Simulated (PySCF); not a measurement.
Dipole moment (D) of eight compounds of closed-shell metals: PBE beside B3LYP, computed with PySCF for isolated molecules in the bases named; differences from unrounded values. The eight are the first of their class met in an unordered collection, after screening for sound electronic states; none was chosen by its value, except that the dipole had to exceed 0.05 D. Each molecule has one DFT geometry for both levels.

```
molecule                                                                                                                                             basis  B3LYP   PBE  difference
----------------------------------------------------------------------------------------------------------------------------------------------  ----------  -----  ----  ----------
Al(H)(Me)2(NH3) (C2H10AlN), SMILES N.[CH3][AlH][CH3] (of its parts, which are bonded in the computed structure), neutral, multiplicity 1         def2-TZVP   5.08  5.01       -0.06
GaHBr2, SMILES [Br][GaH][Br]                                                                                                                    def2-TZVPD   1.41  1.32       -0.09
Al(Cl)(OH)2(NH3) (AlClH5NO2), SMILES N.[OH][Al]([OH])[Cl] (of its parts, which are bonded in the computed structure), neutral, multiplicity 1    def2-TZVP   3.55  3.59        0.04
Al(Cl)2(Me)(OH2) (CH₅AlCl₂O), SMILES O.[CH3][Al]([Cl])[Cl] (of its parts, which are bonded in the computed structure), neutral, multiplicity 1   def2-TZVP   3.92  3.84       -0.08
Ga(H)2(Me)(NH3) (CH8GaN), SMILES N.[CH3][GaH2] (of its parts, which are bonded in the computed structure), neutral, multiplicity 1              def2-TZVPD   4.71  4.69       -0.02
CH₂AlF₃O₂, SMILES [OH][Al]([OH])[C](F)(F)F                                                                                                       def2-TZVP   4.70  4.38       -0.31
C2H5ClFGa, SMILES [Cl][Ga]([CH2]C)[F]                                                                                                            def2-TZVP   3.39  3.32       -0.08
Ga(H)2(nPr) (C3H9Ga), SMILES [GaH2][CH2]CC                                                                                                       def2-TZVP   0.74  0.78        0.05
```

PBE lies below B3LYP in 6 and above it in 2 of the eight; the mean signed difference is -0.07 and the largest -0.31 D.
